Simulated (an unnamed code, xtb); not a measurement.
One start relaxed at several levels (xtb for GFN2-xTB, else the unnamed code in def2-TZVP; correlated levels with the program's default frozen cores; the unnamed code runs unrestricted): NH4, start shape: square pyramidal with the centre at the apex.

```xyz
5

N      0.1052     0.2229     0.2346
H     -0.0744     0.6153    -0.6747
H     -0.8925     0.1014     0.1802
H      0.0218    -0.7268     0.5573
H      0.8399    -0.2129    -0.2976
```
Charge 0, spin multiplicity 2.

Bonds are judged by distance (1.2 times the sum of covalent radii, 1.32 for bridging hydrogen, 1.5 where pieces are held stiffly; atoms across a flat four-ring of two O, N, S or halogen bridges, and doubly bridged s-block atoms, are not joined).

The multiplicity alone is fixed; the levels may sit in different spatial states.

| level | first stationary point | lowering from it (kcal/mol) | final structure | point group | N–H bonds (Å) | lowest mode (cm⁻¹) | rough cost (core-s, shared machine) |
|---|---|---|---|---|---|---|---|
| GFN2-xTB | minimum | 0.0 | complex of H3N + H (closest contact N···H 2.0 Å), N.[H] | C3v | 1.009 | 261 | - |
| HF | minimum | 0.0 | same bonds, tetrahedral | Td | 1.029 | 1398 | 6 |
| MP2 | minimum | 0.0 | same bonds, tetrahedral | Td | 1.053 | 1232 | 20 |
| CCSD(T) | minimum | 0.0 | same bonds, tetrahedral | Td | ___ | ___ | 200 |

Q: Estimate the withheld CCSD(T) entries.

A: 
- CCSD(T), N–H bonds (Å): 1.055
- CCSD(T), lowest mode (cm⁻¹): 1240

GFN2-xTB: Another start of this set ends 1.34 kcal/mol lower at this level (H3N + H, closest contact H···H 2.14 Å; C3v).
GFN2-xTB: Which piece holds the spin is not read from the run.
GFN2-xTB: This xTB method has no spin polarisation; the multiplicity only sets the occupations.
HF: Another start of this set ends 21.5 kcal/mol lower at this level (H3N + H, closest contact H···H 4.35 Å; Cs).
HF: At the end point <S²> = 0.75.
MP2: Another start of this set ends 11.6 kcal/mol lower at this level (H3N + H, closest contact N···H 3.81 Å; Cs).
MP2, CCSD(T): At the end point <S²> of the reference = 0.75.
CCSD(T): Another start of this set ends 9.72 kcal/mol lower at this level (H3N + H, closest contact H···H 3.73 Å; Cs).
